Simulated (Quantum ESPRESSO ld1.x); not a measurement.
Values are calculated unless marked as measured or tabulated.
Task: The mean radii <r> (bohr) of the occupied orbitals of an atom or ion are listed with their occupations. Code: ld1.x of Quantum ESPRESSO 7.5. Model: Dirac Kohn-Sham, PBEsol, spin-unpolarised, spherical densities, point nucleus.

orbital  occ.      <r>
1s1/2       2  0.01197
2s1/2       2  0.04932
2p1/2       2  0.03946
2p3/2       4  0.05082
3s1/2       2   0.1276
3p1/2       2   0.1192
3p3/2       4   0.1384
3d3/2       4   0.1185
3d5/2       6   0.1240
4s1/2       2   0.2560
4p1/2       2   0.2508
4p3/2       4   0.2786
4d3/2     0.4   0.2648
4d5/2     0.6   0.2721

Name the element and its charge. Open shells, if any, are shared by 2j + 1.

Result: Z = 100, fermium, charge +63: Fm63+ in [Kr] 4d1. The 1s radius gives Z: for a bare nucleus <r> = (2 gamma + 1)/(2Z) with gamma = sqrt(1 - (Z/c)^2), 0.01184 bohr for Z = 100, and screening makes it slightly larger (0.01197 here). The occupations add up to 37, and the charge is Z minus that.

The calculation behind this took 0.63 s of wall time on one thread (processor not recorded).
